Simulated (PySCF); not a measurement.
These compounds are isomers of formula C8H9NO.

A. SMILES [n+]1([O-])ccc(CC=C)cc1
B. SMILES NC(=O)C1C=CC=CC=C1
C. `InChI=1S/C8H9NO/c1-6-3-4-8(6)5-9-7(2)10/h3-5H,1H2,2H3,(H,9,10)/b8-5-`
D. SMILES N#C[C@@H]1C[C@H]2CC[C@@H]1C2=O

Spectrum 1. 1H NMR (400 MHz, computed): δ 7.15 (m, 2H), 6.63 (m, 2H), 5.63 (m, 2H), 4.88 (br, 1H), 4.74 (br, 1H), 1.52 (m, 1H). 13C{1H} NMR (computed): δ 173.8 (C), 137.7 (CH), 130.4 (CH), 124.4 (CH), 47.2 (CH).

Spectrum 2. 1H NMR (400 MHz, computed): δ 2.35 (m, 1H), 2.19 (m, 1H), 2.03 (m, 1H), 2.01 (m, 1H), 1.87 (m, 1H), 1.86 (m, 1H), 1.74 (m, 1H), 1.49 (m, 1H), 1.41 (m, 1H). 13C{1H} NMR (computed): δ 213.1 (C), 126.2 (C), 45.0 (CH), 39.6 (CH), 33.7 (CH2), 26.4 (CH), 25.8 (CH2), 25.6 (CH2).

Spectrum 3. 1H NMR (400 MHz, computed): δ 8.25 (d, 2H), 7.16 (d, 2H), 5.98 (m, 1H), 5.43 (m, 1H), 5.20 (m, 1H), 3.23 (d, 2H). 13C{1H} NMR (computed): δ 148.0 (CH), 144.3 (CH), 137.6 (C), 132.7 (CH), 120.2 (CH2), 46.1 (CH2).

Spectrum 4. 1H NMR (400 MHz, computed): δ 7.16 (d, 1H), 6.91 (d, 1H), 6.70 (d, 1H), 6.51 (br, 1H), 5.01 (br s, 1H), 4.69 (br s, 1H), 1.98 (s, 3H). 13C{1H} NMR (computed): δ 166.5 (C), 156.1 (C), 155.3 (CH), 145.8 (CH), 126.6 (C), 116.5 (CH), 100.7 (CH2), 24.3 (CH3).

- GIAO PBE0/pcSseg-1 shieldings
- GFN2-xTB structure
- program: PySCF 2.14.0 with density-fitted response routines
- non-relativistic Hamiltonian, gas phase, fast rotation and ring inversion assumed for equivalent nuclei, one conformer

Shifts are taken against calculated references (same method and geometry level): 1H (σref 31.72) and 13C (σref 186.93) against TMS. Where no couplings were computed, multiplicities follow the n + 1 count of equivalent neighbours, and m marks all less simple cases (inequivalent or close neighbours, rings, F or P nearby). Acid and N–H amide carbonyl carbons lie up to 10 ppm further downfield in solution (hydrogen bonding). Shifts are as computed. Against solution values, carbons near 30 ppm lie about +3 ppm off and those near 130 ppm about +5 ppm. Of 1211 compounds with measured shifts, 218 miss one by over three times the rms of a fit or turn the order of signals round; such compounds aren't used in these exercises. Groups on amide-type nitrogens are kept apart (slow C–N rotation). OH and NH positions are gas-phase values without hydrogen bonding to other molecules.

Which spectrum belongs to which compound?

Results:

1–B, 2–D, 3–A, 4–C.

- Spectrum 1 (B): 5 13C signals; δC 173.8 is an amide carbonyl carbon; δC 137.7 is an alkene CH.
- Spectrum 2 (D): 8 13C signals; δC 213.1 is a ketone carbonyl carbon; δC 126.2 is a nitrile carbon.
- Spectrum 3 (A): 6 13C signals; δC 148.0 is an alkene CH; δC 144.3 is an aromatic CH next to a ring nitrogen.
- Spectrum 4 (C): 8 13C signals; δC 166.5 is an amide carbonyl carbon; δC 156.1 is a fully substituted alkene carbon.

Time and hardware: 4 timed runs behind this (PBE0/pcSseg-1 NMR shielding; inputs of 19 atoms) needed 30 to 51 s of wall time each, on one thread of Arm Neoverse V1 or Intel Xeon 6975P-C (where recorded). Some hosts were shared, so the times are rough.
